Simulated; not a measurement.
`C=[C]([GaH2])[GaH][F]` + H₂ → `C=[CH][GaH2]` + `[F][GaH2]` at 400 K and 1 bar (hydrogenolysis of a C–Ga bond).

Gas-phase electronic energies from the program, PBE0-D4/def2-TZVP geometries. CBS: MP2 limit from def2 TZ/QZ plus the TZ coupled-cluster correction, frozen cores. This one scheme is used for every species. For Ga outer-core shells are correlated without core-valence functions, which leaves a few kJ/mol of doubt a bond. Scalar relativity is left out up to krypton. One conformer a species, not always the lowest.

```csv
species,CCSD(T)/CBS energy (Eh),H − E (kJ/mol),S (J/(mol·K))
`C=[C]([GaH2])[GaH][F]`,-4026.78419,179.8,427.8
H₂,-1.17544,38.0,139.0
`C=[CH][GaH2]`,-2003.00582,168.4,322.2
`[F][GaH2]`,-2024.95631,56.3,268.5
```

H − E and S are ideal-gas, rigid-rotor, harmonic terms from PBE0-D4/def2-TZVP, for one conformer and one mirror image of each species. For small species the MP2-based limit differs from directly extrapolated CCSD(T) by up to some mEh (0.8 for H₂); such offsets cancel only in part. 1 Eh = 2625.50 kJ/mol, R = 8.31446 J/(mol·K).

By hand: ΔE, ΔH, ΔS and ΔG.

ΔE = (-2003.00582) + (-2024.95631) − (-4026.78419) − (-1.17544) = -0.00250 Eh = -6.6 kJ/mol. Δ(H − E) = 168.4 + 56.3 − 179.8 − 38.0 = 6.9, so ΔH = 0.3 kJ/mol. ΔS = 322.2 + 268.5 − 427.8 − 139.0 = 23.9 J/(mol·K). ΔG = 0.3 − 400 × (23.9)/1000 = -9.3 kJ/mol.

By hand: the equilibrium constant, and the temperature at which ΔG would vanish if ΔH and ΔS stayed fixed.

log₁₀ K = −ΔG/(RT ln 10) = 1.2. ΔG = 0 at ΔH/ΔS = 13 K, though so small a ΔH makes that figure unsure.

TΔS isn't small against ΔH here. A doubt of 5 kJ/mol in ΔE shifts log₁₀ K by 0.7 here. Other conformers and mirror images would add mixing entropy, several J/(mol·K) or more a flexible species. Modes under 60 cm⁻¹, often nearly free rotors, make the harmonic entropy too high. These are equilibria of isolated gas molecules and say nothing of rates. Largest T1 diagnostic: 0.014 (customary marks: 0.02 for closed shells, 0.045 for open ones).

Wall-clock times of runs on species here (2 to 10 atoms): PBE0-D4/def2-TZVP relaxation (4 runs), 0.15 to 23 s each on 2 to 4 threads, plus one NVIDIA H100 GPU for one of the runs; PBE0-D4/def2-TZVP vibrational analysis (4 runs), 0.15 to 59 s each on 2 to 4 threads, plus one NVIDIA H100 GPU for one of the runs. They ran on AMD EPYC 7R13 or Arm Neoverse V2 (where recorded). Some hosts and some GPUs were shared, and the program was a development build.
